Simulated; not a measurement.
F₃OSi, charge -1, singlet, geometry from GFN2-xTB (a state made from the parent by changing its charge) (a gas-phase anion, which may not be bound at this level); B3LYP/def2-TZVP.

The input:
Input:
```yaml
crystal:
  periodic: [false, false, false]
  atoms:
    - {symbol: O, position_ang: [1.68604415, -0.18233265, 0.20883103]}
    - {symbol: Si, position_ang: [0.18845408, -0.02037985, 0.02334165]}
    - {symbol: F, position_ang: [-0.41733793, 1.45603699, -0.31194062]}
    - {symbol: F, position_ang: [-0.81254396, -0.40873416, 1.25069193]}
    - {symbol: F, position_ang: [-0.56197481, -0.85352738, -1.16068814]}
basis:
  gaussian:
    orbitals: def2-TZVP
    final_grid: {core_spheres: 14, valence_spheres: 28, degree: 59}
hamiltonian:
  xc: b3lyp
total_charge: -1
```

Output, abridged:

```
Functional definition: B3LYP
880 factors; their error is unknown
mean field evaluation 1: about -18084.3274 eV, gradient 5.4e1 eV
mean field evaluation 2: about -18057.9320 eV, gradient 1.3e2 eV
mean field evaluation 4: about -18089.1506 eV, gradient 8.2e0 eV
mean field evaluation 8: about -18089.2317 eV, gradient 2.0e-2 eV
mean field evaluation 16: about -18089.2876 eV, gradient 3.9e-5 eV
mean field -18089.28756306 eV, -664.7690565831 hartree, gradient 3.9e-5 eV, S^2 0.000000; 0 other end points of the search recorded, 0 dependent functions left out
reference -18089.28777274 eV, -664.7690642884 hartree; 25, 25 occupied and 136, 136 virtual orbitals, 880 factors
Total energy: -18089.28777274 eV, -664.7690642884 hartree
```
